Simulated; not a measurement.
One start relaxed at several levels (unnamed code in def2-SVP; PBE unrestricted, r2SCAN unrestricted, PBE0 unrestricted): [Al(tBu)2]+, multiplicity 1.

```xyz
27

Al     0.0430     0.0369     0.0065
C     -0.5662     1.6418     1.0094
C     -2.0846     1.6313     1.2526
C      0.2238     1.7834     2.2920
C     -0.2372     2.8985     0.0131
H     -2.3853     2.5149     1.7689
H     -2.3281     0.7415     1.8655
H     -2.6035     1.5383     0.2929
H     -0.0132     0.9161     2.9164
H      1.2758     1.8438     2.1156
H     -0.0957     2.6988     2.8318
H      0.8217     2.9757    -0.1033
H     -0.7399     2.8364    -0.8960
H     -0.5086     3.8059     0.5961
C      0.5876    -1.6843    -0.9837
C     -0.6544    -2.1229    -1.8070
C      1.7647    -1.4092    -1.8704
C      0.9257    -2.7089     0.1199
H     -0.3756    -3.0601    -2.3194
H     -0.8781    -1.4234    -2.5723
H     -1.5078    -2.4045    -1.1999
H      1.5498    -0.6536    -2.6726
H      2.6360    -1.0437    -1.2547
H      2.1020    -2.2839    -2.4197
H      1.7609    -2.4462     0.7286
H      0.0819    -2.9746     0.7089
H      1.2054    -3.6482    -0.4192
```
Charge +1, spin multiplicity 1.

Bonds are judged by distance (1.2 times the sum of covalent radii, 1.32 for bridging hydrogen, 1.5 where pieces are held stiffly; atoms across a flat four-ring of two O, N, S or halogen bridges, and doubly bridged s-block atoms, are not joined).

```tsv
level	first stationary point	lowering from it (kcal/mol)	final structure	point group	Al–C bonds (Å)	C–C bonds (Å)	C–H bonds (Å)	lowest mode (cm⁻¹)	rough cost (core-s, shared machine)
PBE	very flat minimum (lowest mode 10 cm⁻¹; its symmetry is not resolved)	0.0	same bonds, linear	D3d	1.995	1.543	1.110 to 1.114	10	3000
r2SCAN	very flat minimum (lowest mode 9 cm⁻¹; its symmetry is not resolved)	0.0	same bonds, linear	D3	1.975	1.540	1.102 to 1.106	9	4000
PBE0	very flat minimum (lowest mode 14 cm⁻¹; its symmetry is not resolved)	0.0	same bonds, linear	D3d	[?]	[?]	[?]	14	6000
```

Problem. Estimate the withheld PBE0 entries.

Solution. 
- PBE0, Al–C bonds (Å): 1.971
- PBE0, C–C bonds (Å): 1.535 to 1.536
- PBE0, C–H bonds (Å): 1.102 to 1.105

No other multiplicity that converged ends lower. At the end point <S²> = 0.00.
